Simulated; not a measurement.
Two structures of C$_{2}$H$_{11}$NOSi$_{2}$, closed shell, reached by relaxing down either side of one saddle point (PBE0-D4/def2-TZVP). Energies are electronic, without zero-point energy. Basis: def2-TZVPP and def2-QZVPP; cores frozen in the correlated methods. Extrapolation: Hartree–Fock as exp(−7.88 √X), correlation as X^−2.97. First:

Si1  (-0.281, 0.603, -0.469)
N2  (0.280, -0.906, -1.037)
C3  (0.272, -2.152, -0.305)
O4  (0.597, 1.253, 0.768)
C5  (1.970, 1.544, 0.652)
H6  (2.551, 0.646, 0.414)
H7  (-0.194, 1.489, -1.668)
Si8  (-2.432, 0.458, 0.443)
H9  (0.748, -0.948, -1.927)
H10  (1.275, -2.469, 0.004)
H11  (-0.324, -2.040, 0.604)
H12  (-0.177, -2.963, -0.888)
H13  (2.321, 1.941, 1.607)
H14  (2.156, 2.294, -0.126)
H15  (-2.476, -0.536, 1.552)
H16  (-3.400, 0.019, -0.601)
H17  (-2.885, 1.770, 0.979)
(Å)

Second:

```tsv
atom	x (Å)	y (Å)	z (Å)
Si1	0.0321	1.1756	-0.2157
N2	0.5245	-0.7363	-1.1707
C3	0.6555	-1.8476	-0.2294
O4	0.2836	2.4543	0.8799
C5	1.2941	1.4124	1.0647
H6	1.4036	-0.5654	-1.6471
H7	0.2117	1.7307	-1.5868
Si8	-2.0910	0.3901	0.3553
H9	-0.1662	-0.9446	-1.8855
H10	1.0067	-2.7674	-0.7034
H11	1.3520	-1.5552	0.5564
H12	-0.3137	-2.0383	0.2328
H13	1.2505	0.9349	2.0456
H14	2.3057	1.7526	0.8323
H15	-2.0959	-0.1597	1.7400
H16	-2.5509	-0.7136	-0.5477
H17	-3.1022	1.4774	0.2796
```

(1) Which bonds change from the first to the second?

(2) Give the saddle point's structure and its height above each. (To be estimated.)

No T1 diagnostic of these runs exceeds 0.014.

Results:

(1) C₂H₁₁NOSi₂ (CN[SiH]([SiH3])OC) → CH₆OSi₂ ([SiH3][SiH]1[CH2][O]1) + CH₅N ([CH3][NH2]) (still joined by a long Si–N bond); bonds formed: Si1–C5, N2–H6; bonds broken: C5–H6; bonds weakened to dative contacts: Si1–N2.

(2) Computed: 290.5 kJ/mol above the first and 95.1 kJ/mol above the second (CCSD(T) at an estimated basis limit (MP2 extrapolated from triple and quadruple zeta, plus CCSD(T) − MP2 in triple zeta)).
| atom | x (Å) | y (Å) | z (Å) |
| --- | --- | --- | --- |
| Si1 | -0.1567 | 0.9602 | -0.2020 |
| N2 | 0.6118 | -0.6438 | -0.8181 |
| C3 | 0.4877 | -1.8441 | 0.0105 |
| O4 | 0.4993 | 1.4347 | 1.2030 |
| C5 | 1.8118 | 1.3625 | 0.4605 |
| H6 | 1.5263 | -0.0208 | -0.6028 |
| H7 | -0.1447 | 1.8303 | -1.4079 |
| Si8 | -2.4052 | 0.3513 | 0.2067 |
| H9 | 0.4741 | -0.8264 | -1.8065 |
| H10 | 1.1857 | -2.6142 | -0.3199 |
| H11 | 0.7214 | -1.5767 | 1.0419 |
| H12 | -0.5281 | -2.2405 | -0.0212 |
| H13 | 2.5118 | 0.8226 | 1.1066 |
| H14 | 2.1825 | 2.3805 | 0.3203 |
| H15 | -2.5503 | -0.6626 | 1.2909 |
| H16 | -2.9950 | -0.2482 | -1.0298 |
| H17 | -3.2322 | 1.5352 | 0.5680 |

Labels in which every atom is bracketed show which atoms are joined, not bond orders.

For scale, one of the runs: CCSD(T)/def2-TZVPP, 362 basis functions (an equivalent command: `dft run in.yaml --threads 3 --backend cuda`). The run took 19 s on 3 CPU threads and a share of one NVIDIA H100 (shared host), with 0.86 GiB of host memory at its peak.
